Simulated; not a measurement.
Reactions of H8N2O3Si2, SMILES `N[SiH](O)[Si](N)(O)O`.

Calculated with an electronic-structure code (gas phase, PBE0-D4/def2-TZVP geometries, no zero-point term in ΔE). CCSD(T)/CBS is the MP2 limit (def2-TZVPP, def2-QZVPP) plus CCSD(T) − MP2 in def2-TZVPP, frozen cores. This one scheme is used for every species. DFT in def2-TZVPP. For Ge outer-core shells are correlated without core-valence functions, which leaves a few kJ/mol of doubt a bond. Scalar relativity is left out up to krypton. Each species was taken in one conformer, which may not be the lowest.

| reaction | PBE-D4 (kJ/mol) | HF/CBS(def2) (kJ/mol) | MP2/CBS(def2) (kJ/mol) | ωB97M-V (kJ/mol) |
| --- | --- | --- | --- | --- |
| `N[SiH](O)[Si](N)(O)O` + `CO[SiH](N)F` → `N[SiH](F)[Si](N)(O)O` + `CO[SiH](N)O` | 1 | 0 | 3 | 2 |
| `N[SiH](O)[Si](N)(O)O` + CH₃SH → `CS[SiH](N)O` + `N[SiH](O)O` | -65 | -91 | -90 | -81 |
| `N[SiH](O)[Si](N)(O)O` + `C=C=CF` → `N[SiH](F)[Si](N)(O)O` + `C=C=CO` | -62 | -66 | -67 | -60 |
| `N[SiH](O)[Si](N)(O)O` + `CC1BO1` → `N[SiH2][Si](N)(O)O` + `CC1OB1O` | -7 | -5 | 6 | 1 |
| `N[SiH](O)[Si](N)(O)O` + `FCCl` → `N[SiH](O)CCl` + `N[Si](O)(O)F` | -228 | -285 | -282 | -265 |
| `N[SiH](O)[Si](N)(O)O` + `C[SiH2]N` → `N[Si](N)(O)O` + `C[SiH2][SiH](N)O` | -24 | -35 | -27 | -28 |
| `N[SiH](O)[Si](N)(O)O` + `[NH2][GeH2][F]` → `N[SiH](O)F` + `[NH2][GeH2][Si](N)(O)O` | -87 | -102 | -104 | -99 |
| `N[SiH](O)[Si](N)(O)O` + `C=CCl` → `C=C[Si](N)(O)O` + `N[SiH](O)Cl` | -161 | -214 | -199 | -194 |
| `N[SiH](O)[Si](N)(O)O` + `N[SiH](O)F` → `N[Si](O)(O)F` + `N[Si@H](O)[Si@H](N)O` | 7 | 3 | 8 | 7 |
| `N[SiH](O)[Si](N)(O)O` + `N[SiH2]N` → `N[SiH2]N[SiH](N)O` + `N[SiH](O)O` | -85 | -115 | -111 | -107 |

Problem. Give the CCSD(T)/CBS values in the same order. (An estimate is asked.)

Solution. The program gave: 2, -81, -63, 3, -270, -28, -102, -191, 7, -105 kJ/mol.

Largest T1 diagnostic: 0.015, for `CC1BO1`.

Wall times of runs on species here (5 to 15 atoms): PBE0-D4/def2-TZVPP single point (27 runs), 0.35 to 11 s each on 2 to 4 threads, plus one NVIDIA H100 GPU for 7 of the runs; PBE0-D4/def2-TZVP vibrational analysis (17 runs), 7.5 s to 2.9 min each on 2 to 4 threads. They ran on various AMD EPYC, Arm Neoverse and Intel Xeon processors (where recorded). Some hosts and some GPUs were shared with other jobs. The program was a development build.
